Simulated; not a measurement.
The numbers below are computed, except where a source is named.
Bk2+, 95 electrons, occupied as [Xe] 4f14 5d10 5f9 6s1 6p6 7p1 (not the ground configuration). Code: a radial shooting solver on a logarithmic mesh with Libxc functionals. Model: Dirac Kohn-Sham, PBE, spin-unpolarised, spherical densities, finite nucleus; open shells fill j = l - 1/2 first; Fermi nuclear charge, rms radius 5.82 fm (estimated from 0.836 A^(1/3) + 0.57 fm).

Normalised radial functions P(r) = r R(r) (large component), r in bohr:

```
   r/bohr * 6s1/2, o 6p3/2, + 6d3/2 (the largest magnitude, 1.04, reaches the edge; | marks zero, & curves that meet)
 0.001848                             &  *
 0.002168                             &  *
 0.002545                             &  *
 0.002986                             &  *
 0.003504                             &   *
 0.004112                             &   *
 0.004826                             +o  *
 0.005663                             +o  *
 0.006646                             +o *
 0.007799                             +o *
 0.009152                             + &
  0.01074                             + &
   0.0126                             +*o
  0.01479                             &  o
  0.01736                           * +  o
  0.02037                          *  |+  o
  0.02371                         *   |+  o
  0.02783                        *    |+  o
  0.03265                        *    | + o
  0.03832                        *    | + o
  0.04497                         *   |  &
  0.05277                           * |o +
  0.06193                            o|*  +
  0.07267                          o  |   &
  0.08528                        o    |   +  *
   0.1001                       o     |  +    *
   0.1174                       o     | +   *
   0.1378                         o   +  *
   0.1617                          *+ o
   0.1898                     *   +   |   o
   0.2227                   *    +    |      o
   0.2614                    *   +    |       o
   0.3043                         &   |     o
   0.3571                            +|o  *
    0.419                        o    |  +        *
   0.4918                   o         |     +        *
   0.5771                 o           |       +   *
   0.6772                   o         |  *    +
   0.7947                    *      o |    +
   0.9326         *                   +      o
    1.094   *                    +    |               o
    1.284  *               +          |                    o
    1.507      *       +              |                       o
    1.769           +*                |                     o
    2.076           +      *          |                 o
    2.436            +          *     |            o
    2.858              +           *  |       o
    3.354                  +         *|   o
    3.905                     +       * o
    4.582                        +    *o
    5.377                          +  &
    6.311                            +&
    7.405                            +&
     8.69                             &
     10.2                             &
    11.97                             &
```

6s1/2: eigenvalue -73.914 eV, 5 radial nodes at r = 0.0140, 0.0582, 0.150, 0.328, 0.704 bohr, <r> = 1.32 bohr, 90 % of the charge inside 1.88 bohr. 6p3/2: eigenvalue -39.895 eV, 4 radial nodes at r = 0.0583, 0.163, 0.371, 0.830 bohr, <r> = 1.71 bohr, 90 % of the charge inside 2.46 bohr. 6d3/2 (empty): eigenvalue -16.956 eV, 3 radial nodes at r = 0.141, 0.373, 0.940 bohr, <r> = 2.44 bohr, 90 % of the charge inside 3.67 bohr.

Time and hardware: the run behind this took 0.25 s of wall time on one thread (processor not recorded).
